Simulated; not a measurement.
`CO[SiH2]BO` + `O[SiH3]` → `CO[SiH2]O[SiH3]` + `BO`  (cleavage of the Si–B bond)

Isolated molecules relaxed with PBE0-D4/def2-TZVP; ΔE leaves out vibrations. CCSD(T)/CBS adds triple-zeta CCSD(T) − MP2 to the extrapolated MP2 energy (def2 sets, frozen cores). This one scheme is used for every species. Functionals use def2-TZVPP. B3LYP here is the variant with VWN-RPA as its local correlation; programs differ in this. Each species was taken in one conformer, which may not be the lowest.

```
             level  ΔE (kcal/mol)  difference from CCSD(T)/CBS
            PBE-D4          -29.6                          6.1
         r2SCAN-D4          -34.1                          1.6
          B3LYP-D4          -35.8                         -0.1
           ωB97X-V          -34.6                          1.1
           ωB97M-V          -35.6                          0.1
            B2PLYP          -36.3                         -0.6
               PBE          -29.0                          6.7
            r2SCAN          -33.9                          1.8
     HF/def2-TZVPP          -42.3                         -6.6
    MP2/def2-TZVPP          -37.2                         -1.5
SCS-MP2/def2-TZVPP          -38.0                         -2.3
   CCSD/def2-TZVPP          -36.5                         -0.8
     HF/def2-QZVPP          -43.0                         -7.3
      HF/CBS(def2)          -43.1                         -7.4
     MP2/CBS(def2)          -37.3                         -1.6
    CCSD/CBS(def2)          -36.6                         -0.9
       CCSD(T)/CBS          -35.7                            0
```

Largest T1 diagnostic among the species: 0.014.

From PBE to PBE0 (25 % exact exchange), in def2-TZVPP and without D4, ΔE moves by −2.5 kcal/mol. In def2-TZVPP, CCSD(T) changes the Hartree–Fock value by +6.8 kcal/mol (the triples alone add +0.9 kcal/mol) and MP2 changes it by +5.1 kcal/mol.

CCSD(T)/CBS has its own doubt, a few kJ/mol and more with outer-core shells, so smaller differences from it don't rank the levels.

Wall times of runs on species here (5 to 13 atoms): PBE-D4/def2-TZVPP single point (4 runs), 0.75 to 3 s each; B3LYP-D4/def2-TZVPP single point (4 runs), 0.85 to 7 s each; B97M-V/def2-TZVPP single point (3 runs), 2.5 to 13 s each; PBE0-D4/def2-TZVP relaxation (4 runs), 3.9 s to 2.4 min each; MP2/def2-QZVPP single point (3 runs), 4.3 to 33 s each; CCSD(T)/def2-TZVPP single point (4 runs), 2.5 s to 5 min each. They ran on 2 to 4 threads of Arm Neoverse V1 (where recorded). Some hosts were shared, and the program was a development build.
